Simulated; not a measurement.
Species: the cerium ion Ce4+. Configuration: [Kr] 4d9 5s2 5p6 5d1 (not the ground configuration). Method: Dirac Kohn-Sham, PBEsol, spin-unpolarised, spherical densities, point nucleus; open shells are shared between the two j in proportion to 2j + 1; computed with a radial shooting solver on a logarithmic mesh with Libxc functionals.

Normalised radial functions P(r) = r R(r) (large component), r in bohr:

```
   r/bohr * 5d5/2 (the largest magnitude, 0.758, reaches the edge; | marks zero)
 0.001523                             *
 0.002327                             *
 0.003556                             *
 0.005434                             *
  0.00837                             *
  0.01279                             *
  0.01954                             *
  0.02986                             |*
  0.04563                             | *
  0.07029                             |   *
   0.1074                             |       *
   0.1641                             |         *
   0.2508                             |    *
   0.3832                     *       |
   0.5903               *             |
    0.902                             |*
    1.378                             |                      *
    2.106                             |                          *
    3.218                             |            *
    4.957                             | *
```

5d5/2: eigenvalue -37.471 eV, 2 radial nodes at r = 0.297, 0.888 bohr, <r> = 2.04 bohr, 90 % of the charge inside 2.98 bohr.

Timing: the calculation behind this took 0.2 s of wall time on one thread (processor not recorded).
